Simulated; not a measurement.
All-electron atom: the mendelevium ion Md+ in [Rn] 5f13 7s1. Calculated with a radial shooting solver on a logarithmic mesh with Libxc functionals: scalar-relativistic Kohn-Sham, LDA (Slater exchange, VWN5 correlation), spin-polarised, spherical densities, point nucleus; open shells are filled with parallel spins first (spin-orbit coupling, left out, can overturn this in heavy ions).

Radial electron density D(r) = 4 pi r^2 rho(r):

| r (bohr) | D(r) (e/bohr) | spin D(r) |
|---|---|---|
| 0.001509 | 58.67 | 0.00130 |
| 0.001771 | 68.92 | 0.00150 |
| 0.002078 | 80.20 | 0.00170 |
| 0.002439 | 92.29 | 0.00189 |
| 0.002839 | 104.2 | 0.00205 |
| 0.003332 | 116.7 | 0.00217 |
| 0.00391 | 128.4 | 0.00222 |
| 0.004588 | 138.6 | 0.00217 |
| 0.005384 | 146.2 | 0.00199 |
| 0.006319 | 150.4 | 0.00167 |
| 0.007415 | 150.9 | 0.00121 |
| 0.008632 | 147.8 | 0.000689 |
| 0.01013 | 141.8 | 0.000136 |
| 0.01189 | 135.1 | -0.000279 |
| 0.01395 | 130.7 | -0.000378 |
| 0.01637 | 131.7 | -0.00000410 |
| 0.01921 | 140.6 | 0.000894 |
| 0.02254 | 157.3 | 0.00215 |
| 0.02625 | 177.2 | 0.00329 |
| 0.0308 | 195.8 | 0.00384 |
| 0.03614 | 204.4 | 0.00329 |
| 0.04241 | 198.7 | 0.00193 |
| 0.04977 | 182.1 | 0.00127 |
| 0.05841 | 165.8 | 0.00413 |
| 0.06854 | 162.8 | 0.0137 |
| 0.0798 | 175.8 | 0.0312 |
| 0.09364 | 194.7 | 0.0602 |
| 0.1099 | 199.0 | 0.102 |
| 0.129 | 178.4 | 0.161 |
| 0.1513 | 146.6 | 0.235 |
| 0.1776 | 129.7 | 0.300 |
| 0.2084 | 137.4 | 0.316 |
| 0.2426 | 149.6 | 0.253 |
| 0.2847 | 141.2 | 0.125 |
| 0.3341 | 108.2 | 0.0203 |
| 0.3921 | 73.19 | 0.0398 |
| 0.4601 | 55.94 | 0.223 |
| 0.54 | 53.78 | 0.529 |
| 0.6336 | 52.30 | 0.859 |
| 0.7377 | 45.15 | 1.09 |
| 0.8657 | 34.67 | 1.15 |
| 1.016 | 25.66 | 1.01 |
| 1.192 | 19.02 | 0.720 |
| 1.399 | 13.67 | 0.432 |
| 1.642 | 9.026 | 0.268 |
| 1.927 | 5.337 | 0.259 |
| 2.243 | 2.955 | 0.336 |
| 2.632 | 1.517 | 0.411 |
| 3.089 | 0.8041 | 0.413 |
| 3.625 | 0.4490 | 0.333 |
| 4.253 | 0.2426 | 0.213 |
| 4.991 | 0.1129 | 0.106 |
| 5.858 | 0.04147 | 0.0403 |
| 6.819 | 0.01220 | 0.0120 |
| 8.002 | 0.002416 | 0.00239 |
| 9.391 | 0.0003248 | 0.000323 |

D(r) has 5 maxima, at r = 0.00696, 0.0367, 0.105, 0.251, 0.562 bohr, and minima at 0.0148, 0.0648, 0.182, 0.519 bohr, inside which lie 1.81, 10.66, 30.34, 63.84 electrons.

Timing: the run behind this took 0.41 s (wall time) on one thread (processor not recorded).
